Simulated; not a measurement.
Consider the ligand exchange at the Si–C bond: `C#CC[SiH2][GaH2]` + H–F → `F[SiH2][GaH2]` + `C#CC`.

Isolated molecules relaxed with PBE0-D4/def2-TZVP; ΔE leaves out vibrations. CBS: MP2 limit from def2 TZ/QZ plus the TZ coupled-cluster correction, frozen cores. This one scheme is used for every species. Functionals use def2-TZVPP. B3LYP here is the variant with VWN-RPA as its local correlation; programs differ in this. For Ga outer-core shells are correlated without core-valence functions, which leaves a few kJ/mol of doubt a bond. Scalar relativity is left out up to krypton. One conformer a species, not always the lowest.

`C#CC[SiH2][GaH2]`:

Z-matrix (Å, degrees):
```
C
C 1 1.441
Si 1 1.942 2 101.9
H 1 1.092 2 111.4 3 119.5
H 1 1.092 2 111.2 3 -119.1
C 2 1.213 1 171.2 3 1.0
Ga 3 2.428 1 94.8 2 -1.5
H 3 1.490 1 107.6 2 120.6
H 3 1.490 1 107.7 2 -124.3
H 6 1.066 2 169.2 1 179.9
H 7 1.573 3 119.5 1 97.3
H 7 1.573 3 119.4 1 -94.5
```

H–F:

Cartesian coordinates in Å:
```
F -0.135 -0.358 -0.255
H 0.135 0.358 0.255
```

`F[SiH2][GaH2]`:

```xyz
7

F     0.074   -1.223    1.828
Si   -0.445    0.001    0.920
Ga    0.599    0.012   -1.260
H    -1.927   -0.126    0.817
H    -0.157    1.256    1.671
H     1.653   -1.065   -1.698
H     0.203    1.145   -2.278
```

`C#CC`:

```xyz
7

C    -0.575   -1.564    0.337
C    -0.169   -0.460    0.099
C     0.321    0.873   -0.188
H    -0.935   -2.543    0.548
H     1.337    0.837   -0.588
H    -0.314    1.371   -0.924
H     0.335    1.486    0.716
```

```csv
level,ΔE (kJ/mol),difference from CCSD(T)/CBS
BLYP-D4,-111.3,-10.8
B3LYP-D4,-113.1,-12.6
r2SCANh-D4,-101.3,-0.8
ωB97M-V,-105.7,-5.2
BLYP,-137.1,-36.6
PBE0,-101.8,-1.3
B3LYP,-133.3,-32.8
r2SCANh,-104.6,-4.1
HF/def2-SVP,-150.3,-49.8
CCSD(T)/def2-SVP,-106.4,-5.9
HF/def2-TZVPP,-158.4,-57.9
MP2/def2-TZVPP,-92.7,7.8
SCS-MP2/def2-TZVPP,-108.7,-8.2
CCSD/def2-TZVPP,-109.5,-9.0
CCSD(T)/def2-TZVPP,-99.4,1.1
MP2/def2-QZVPP,-94.5,6.0
CCSD(T)/CBS,-100.5,0
```

What do rigid-rotor, harmonic-oscillator terms from PBE0-D4/def2-TZVP frequencies (298.15 K, 1 bar) make of the CCSD(T)/CBS value? (Best estimate.)

The program gave: ΔZPE = +4.7 kJ/mol, ΔH = -97.4 kJ/mol, ΔS = 26 J/(mol·K), ΔG = -105.2 kJ/mol. Modes under 50 cm⁻¹ make the entropy rough.

Largest T1 diagnostic among the species: 0.013.

At CCSD(T), def2-SVP lies −5.9 kJ/mol from the extrapolated value and def2-TZVPP +1.1 kJ/mol. In def2-TZVPP, CCSD(T) changes the Hartree–Fock value by +59.0 kJ/mol (the triples alone add +10.1 kJ/mol) and MP2 changes it by +65.7 kJ/mol.

CCSD(T)/CBS has its own doubt, a few kJ/mol and more with outer-core shells, so smaller differences from it don't rank the levels.

Wall-clock times of runs on species here (2 to 12 atoms): BLYP-D4/def2-TZVPP single point (4 runs), 0.15 to 1.2 s each; CCSD(T)/def2-SVP single point (4 runs), 0.15 to 3.6 s each; B3LYP-D4/def2-TZVPP single point (4 runs), 0.25 to 2.9 s each; wB97M-V/def2-TZVPP single point (4 runs), 0.55 to 6 s each; CCSD(T)/def2-TZVPP single point (4 runs), 0.25 to 86 s each; PBE0-D4/def2-TZVP vibrational analysis (4 runs), 1.2 s to 1.7 min each. They ran on 2 to 4 threads of various AMD EPYC, Arm Neoverse and Intel Xeon processors (where recorded). Some hosts were shared with other jobs. The program was a development build.
